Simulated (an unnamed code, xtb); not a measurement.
Species: GaBr (charge 0, singlet). SMILES: [Ga][Br]

Atoms: Ga1, Br2. Bonds: Ga1-Br2.

Optimised bond lengths (Å) and angles (degrees) at several levels: GFN1-xTB with xtb; HF/def2-TZVP with the unnamed code; SVWN5/def2-TZVP with the unnamed code.

```tsv
coordinate	GFN1-xTB	HF/def2-TZVP	SVWN5/def2-TZVP
Ga1-Br2	?	2.398	2.343
```

Problem. Some entries are withheld; supply them.

Solution. 
- Ga1-Br2, GFN1-xTB: 2.463
